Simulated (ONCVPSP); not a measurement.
## Building the ONCV potential for astatine (PBEsol, scalar-relativistic).

| Property | Result |
| --- | --- |
| Element | astatine |
| Generator | ONCVPSP 4.0.1 |
| Type | optimised norm-conserving Vanderbilt (ONCV) |
| Functional | PBEsol |
| Relativity | scalar-relativistic |
| Frozen core | [Kr] 4d10 4f14 |
| Valence charge | 25 |
| Reference configuration | 5s2 5p6 5d10 6s1.75 6p5.25 |
| Partial waves | 5s+6s: rc 1.54 bohr, ncon 4, nbas 8, qcut 9 1/bohr, 2 projectors; 5p+6p: rc 1.42 bohr, ncon 4, nbas 9, qcut 11.1 1/bohr, 2 projectors; 5d: rc 2.12 bohr, ncon 4, nbas 8, qcut 9.8 1/bohr, 1 projector |
| Local potential | polynomial inside 1.24 bohr (lpopt 4, dvloc0 0 Ha) |
| Core correction | none |

Poles of the logarithmic derivatives, all-electron (AE) and pseudo (PS). s: poles at -6.7, 4.5 (AE) and -6.7, 3.8 (PS) Ha. p: poles at -3.7 (AE) and -3.7 (PS) Ha. d: poles at -1.3, 3.7 (AE) and -1.3, 3.7 (PS) Ha. Test radii: s 1.56, p 1.44, d 2.15 bohr.

- Cutoffs needed: 38 Ha and 46 Ha (the cutoffs (Ha) at which the residual kinetic energy of the hardest occupied pseudo-wave falls to 1 and 0.1 mHa per electron)
- Ghost test: no bound ghost flagged; no localised positive-energy state flagged
- Largest excitation error: +20 meV (all-electron minus pseudo) for 5s2 5p6 5d9 6s2 6p5, out of 4 test configurations

The ONCVPSP run behind this took 3.5 s of wall time on one thread (processor not recorded).
